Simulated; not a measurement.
Task: The table gives one normalised radial function P(r) = r R(r) (large component) of Md41+ in [Kr] 4d10 4f14 (r in bohr). Calculated with a radial shooting solver on a logarithmic mesh with Libxc functionals: Dirac Kohn-Sham, PBE, spin-unpolarised, spherical densities, point nucleus.

r,P
0.0007295,0.0002
0.0009424,0.0003
0.001217,0.0004
0.001572,0.0008
0.002031,0.0013
0.002624,0.0023
0.003389,0.0040
0.004378,0.0072
0.005656,0.0129
0.007306,0.0232
0.009437,0.0417
0.01219,0.0744
0.01575,0.1307
0.02034,0.2241
0.02628,0.3705
0.03394,0.5819
0.04384,0.8505
0.05664,1.1238
0.07316,1.2796
0.0945,1.1362
0.1221,0.5408
0.1577,-0.4601
0.2037,-1.5038
0.2631,-2.0606
0.3399,-1.8563
0.4391,-1.1472
0.5672,-0.4661
0.7326,-0.1134
0.9464,-0.0143
1.222,-0.0008
1.579,0.0000

Which n and l does it have? It may be an empty orbital.

Result: n = 4, l = 2: the number of nodes gives n - l - 1 = 1, the rise at small r points to l (for j = l - 1/2 the large component starts as r^gamma with gamma = sqrt(l^2 - (Z/c)^2) = 1.86 and the r^(l+1) term takes over further out; the orbital of l - 1 with the same j starts with the same power, but with a larger coefficient, and does not steepen), and the extent must fit the shell. The curve is that of 4d3/2; the two j differ most near the nucleus, where j = l - 1/2 has the larger amplitude, and in heavy atoms j = l - 1/2 is also the more compact. 4d3/2: eigenvalue -2443.7 eV, 1 radial node at r = 0.141 bohr, <r> = 0.295 bohr, 90 % of the charge inside 0.435 bohr.

The run behind this needed 0.14 s (wall time) on one thread (processor not recorded).
